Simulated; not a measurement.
Calculated with an electronic-structure code (gas phase, PBE0-D4/def2-TZVP geometries, no zero-point term in ΔE). CBS: MP2 limit from def2 TZ/QZ plus the TZ coupled-cluster correction, frozen cores. This one scheme is used for every species. DFT in def2-TZVPP. def2 core potentials past Kr. For Sn outer-core shells are correlated without core-valence functions, which leaves a few kJ/mol of doubt a bond. One conformer a species, not always the lowest.

Reaction (redistribution): `O[Si](O)(O)[O][Sn]([Cl])([Cl])[Cl]` + `C[SiH3]` → `[SiH3][Sn]([Cl])([Cl])[Cl]` + `CO[Si](O)(O)O`

CCSD(T)/CBS gives +102.7 kJ/mol.

Question: Another level gave +93.2 kJ/mol. Which?
A. B97M-V/def2-TZVPP
B. revPBE/def2-TZVPP
C. PBE0/def2-TZVPP
D. r2SCANh/def2-TZVPP

Answer: D. r2SCANh 93.2, PBE0 79.9, B97M-V 107.1, revPBE 72.3 kJ/mol.

Largest T1 diagnostic among the species: 0.012.

From BLYP to BHLYP (50 % exact exchange), in def2-TZVPP and without D4, ΔE moves by +12.7 kJ/mol. At CCSD(T), def2-SVP lies −6.7 kJ/mol from the extrapolated value and def2-TZVPP −0.3 kJ/mol. The D4 term adds +6.8 kJ/mol with B3LYP and +4.1 kJ/mol with PBE0; it sums over pairs of atoms, weighted by their polarisabilities, and B3LYP, whose exchange is more repulsive, gets the larger term.

B3LYP here is the variant with VWN-RPA as its local correlation; programs differ in this.

CCSD(T)/CBS has its own doubt, a few kJ/mol and more with outer-core shells, so smaller differences from it don't rank the levels.

Wall-clock times of runs on species here (8 to 12 atoms): PBE0-D4/def2-TZVPP single point (4 runs), 0.7 to 11 s each on 4 to 5 threads, plus one NVIDIA H100 GPU for one of the runs; PBE0-D4/def2-TZVP vibrational analysis (4 runs), 18 s to 3.2 min each on 4 to 5 threads, plus one NVIDIA H100 GPU for one of the runs. They ran on various AMD EPYC, Arm Neoverse and Intel Xeon processors. The hosts and some GPUs were shared, and the program was a development build.
